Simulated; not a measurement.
A set of 12 reactions (substitution), with CCSD(T)/CBS values in kJ/mol:

```
                                                                                               reaction     ΔE
`CC[O][Zr]([OH])([O]CC)[O]CC` + `[OH][Al]([F])[F]` → `CC[O][Al]([F])[F]` + `CC[O][Zr]([OH])([OH])[O]CC`   16.7
                                                                  `C=NC(C)=S` + NH₃ → `CC(N)=S` + `C=N`  -21.2
                                                            `CCSCN` + `B[SiH2]O` → `B[SiH2]OCC` + `NCS`   50.2
                                                                    `CBSCN` + `BNC` → `BN(C)CN` + `CBS`   11.6
                                                        `O=COCO` + `OC[SiH2]O` → `O=CO[SiH2]CO` + `OCO`   11.1
                                        `CO[SiH](O)Br` + `OC(=S)[TeH]` → `COC(=S)[TeH]` + `O[SiH](O)Br`  -17.3
                                                                      `CCOBS` + `CBO` → `CBOCC` + `OBS`    1.2
                               `CSBS` + `C[O][Sn]([OH])([O]C)[O]C` → `C[O][Sn]([O]C)([O]C)[O]C` + `SBS`   54.4
                                                          `CC(F)OC(F)F` + `CCO` → `CCOC(F)F` + `CC(O)F`  -14.7
                                                    `N[SiH2]C[SiH2]Cl` + NH₃ → `NC[SiH2]Cl` + `N[SiH3]`  107.1
                                                        `CCC#CCCCCC` + `CCCCO` → `CCCCOCCCC` + `CC#CCC`   38.5
                                                   `C/C=C(\F)[SeH]` + H₂Te → `F/C([SeH])=C\[TeH]` + CH₄   -9.8
```

Gas-phase electronic energies from the program, PBE0-D4/def2-TZVP geometries. CCSD(T)/CBS is the MP2 limit (def2-TZVPP, def2-QZVPP) plus CCSD(T) − MP2 in def2-TZVPP, frozen cores. This one scheme is used for every species. Double bonds are as drawn, so ΔE can hold a change between cis and trans. Functionals use def2-TZVPP. B3LYP here is the variant with VWN-RPA as its local correlation; programs differ in this. Elements past krypton have def2 core potentials. For Br, Se, Sn, Te, Zr outer-core shells are correlated without core-valence functions, which leaves a few kJ/mol of doubt a bond. Scalar relativity is left out up to krypton. One conformer a species, not always the lowest.

**Question.** Give the mean, mean absolute and largest difference (level minus CCSD(T)/CBS, kJ/mol) for: PBE-D4, r2SCAN-D4, B3LYP-D4, ωB97M-V, PBE, r2SCAN, PBE0, HF/def2-TZVPP, MP2/def2-TZVPP, CCSD/def2-TZVPP, CCSD(T)/def2-TZVPP, HF/def2-QZVPP, MP2/def2-QZVPP, CCSD/CBS(def2). (An estimate is asked.)

**Answer.** Computed: 
| level | mean | mean absolute | largest |
| --- | --- | --- | --- |
| PBE-D4 | -0.8 | 2.3 | 6.0 |
| r2SCAN-D4 | -0.6 | 2.3 | -6.4 |
| B3LYP-D4 | -2.4 | 3.4 | -8.5 |
| ωB97M-V | -1.0 | 2.9 | 8.1 |
| PBE | -1.3 | 3.6 | -10.7 |
| r2SCAN | -0.8 | 2.8 | -6.8 |
| PBE0 | -1.0 | 3.7 | 8.8 |
| HF/def2-TZVPP | -4.9 | 10.4 | 21.8 |
| MP2/def2-TZVPP | 1.3 | 2.7 | 5.3 |
| CCSD/def2-TZVPP | -1.3 | 3.8 | 9.0 |
| CCSD(T)/def2-TZVPP | -0.7 | 2.4 | -4.5 |
| HF/def2-QZVPP | -4.9 | 10.4 | 21.1 |
| MP2/def2-QZVPP | 1.7 | 3.5 | -7.5 |
| CCSD/CBS(def2) | -0.7 | 1.9 | 4.6 |

The largest T1 diagnostic in the set is 0.017, for `C=NC(C)=S` (customary mark 0.02).

CCSD(T)/CBS is a level of theory with its own doubt, and the functionals carry their triple-zeta basis error, so these figures describe this set and don't rank the functionals.

Wall-clock times of runs on species here (3 to 27 atoms): PBE-D4/def2-TZVPP single point (47 runs), 0.3 to 18 s each on 2 to 11 threads, plus one NVIDIA H100 GPU for 7 of the runs; B3LYP-D4/def2-TZVPP single point (47 runs), 0.35 to 15 s each on 2 to 11 threads, plus one NVIDIA H100 GPU for 7 of the runs; B97M-V/def2-TZVPP single point (36 runs), 0.9 to 19 s each on 2 to 11 threads, plus one NVIDIA H100 GPU for 6 of the runs; wB97M-V/def2-TZVPP single point (47 runs), 0.9 to 25 s each on 2 to 11 threads, plus one NVIDIA H100 GPU for 7 of the runs; PBE0-D4/def2-TZVP relaxation (47 runs), 0.85 s to 4.4 min each on 2 to 11 threads, plus one NVIDIA H100 GPU for 8 of the runs; PBE0-D4/def2-TZVP vibrational analysis (30 runs), 1.5 s to 5 min each on 2 to 4 threads. They ran on various AMD EPYC, Arm Neoverse and Intel Xeon processors (where recorded). Some hosts and some GPUs were shared, and the program was a development build.
